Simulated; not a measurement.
Species: Lr XLVI. Configuration: [Kr] 4d10 4f12.

Method: scalar-relativistic Kohn-Sham, LDA (Slater exchange, VWN5 correlation), spin-polarised, spherical densities, finite nucleus; open shells are filled with parallel spins first (spin-orbit coupling, left out, can overturn this in heavy ions); Fermi nuclear charge, rms radius 5.95 fm (estimated from 0.836 A^(1/3) + 0.57 fm); computed with a radial shooting solver on a logarithmic mesh with Libxc functionals.

Energy parts (eV):
total: -987824.47
kinetic: 1234111.46
electron-nucleus: -2456835.43
Hartree: 248239.86
exchange-correlation: -13340.35

Orbitals (lengths in bohr, moments of r in powers of bohr; <r^-3> diverges for s and p1/2):
orbital  occ.  eigenvalue (eV)  <1/r>       <r^4>  <r^-3>      <r^2>
1s down     1        -155450.6  152.9   1.046e-07       -  0.0001871
1s up       1        -155450.6  152.9   1.046e-07       -  0.0001871
2s up       1        -31854.33  36.13  0.00001345       -   0.002749
2s down     1        -31854.13  36.13  0.00001345       -   0.002749
2p up       3        -25616.84  28.00  0.00001401   78140   0.002638
2p down     3        -25616.64  28.00  0.00001400   78140   0.002638
3s up       1        -9604.912  13.17   0.0004687       -    0.01761
3s down     1        -9601.777  13.17   0.0004684       -    0.01760
3p up       3        -7912.017  10.93   0.0006154   19970    0.01985
3p down     3        -7908.574  10.94   0.0006149   19980    0.01984
3d up       5        -6700.510  9.990   0.0004809    1974    0.01668
3d down     5        -6697.725  9.993   0.0004803    1975    0.01667
4s up       1        -3788.119  5.895    0.008351       -    0.07688
4s down     1        -3783.623  5.892    0.008361       -    0.07693
4p up       3        -3221.500  5.041     0.01193    5899    0.09139
4p down     3        -3217.397  5.038     0.01195    5892    0.09146
4d up       5        -2752.227  4.585     0.01362   555.9    0.09578
4d down     5        -2748.198  4.582     0.01365   554.9    0.09588
4f up       7        -2303.486  4.278     0.01150   133.7    0.08431
4f down     5        -2298.796  4.275     0.01155   133.5    0.08446
5s up       0        -1967.719  3.092     0.08795       -     0.2557
5s down     0        -1965.644  3.089     0.08818       -     0.2560
5p up       0        -1741.020  2.741      0.1230    2230     0.3018
5p down     0        -1739.234  2.739      0.1234    2225     0.3022

The highest occupied level is 4f down at -2298.8 eV. For comparison, the ionisation energy in NIST's Atomic Spectra Database is 2190 eV (theoretical). In exact Kohn-Sham theory the highest level is minus the ionisation energy, but local and semilocal functionals leave it too shallow, through self-interaction and a potential that decays too fast; potentials with the right tail come closer. Spin moment in Bohr magnetons: 2. The electron density at the nucleus is 1.769e+07 e/bohr^3 (large components only). Summed over all electrons, <r^2> = 3.016 bohr^2, which gives a Langevin (diamagnetic) susceptibility term of -2.39 x 10^-6 cm^3/mol.

Timing: the run behind this took 0.27 s on one thread (processor not recorded).
